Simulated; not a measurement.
Values are calculated unless marked as measured or tabulated.
Spin polarisation of the 6p1 shell in the polonium ion Po3+. Start: [Hg] 6p(up 0.5, down 0.5); electrons of 6p are moved from spin down to spin up, other shells keep equal spins. Code: a radial shooting solver on a logarithmic mesh with Libxc functionals. Model: scalar-relativistic Kohn-Sham, BLYP, spin-polarised, spherical densities, finite nucleus; Fermi nuclear charge, rms radius of each element as measured or else 0.836 A^(1/3) + 0.57 fm.

moment (Bohr magnetons)  E - E(0) (eV)  e(6p up) (eV)  e(6p down) (eV)  6s down minus up (eV)
0                                0.000        -30.021          -30.021                 0.000
0.25                            -0.012        -30.118          -29.919                  0.178
0.5                             -0.050        -30.210          -29.816                  0.353
0.75                            -0.111        -30.296          -29.713                  0.525
1                               -0.195        -30.375          -29.614                  0.691

At moment 1 the spin-polarisation energy is -0.195 eV and the 6p exchange splitting 0.761 eV, that is 0.761 eV per Bohr magneton; E = -I m^2/4 would give I = 0.779 eV.

Timing: 5 timed runs behind this needed 0.28 to 0.29 s of wall time each (median 0.29 s), on one thread (processor not recorded).
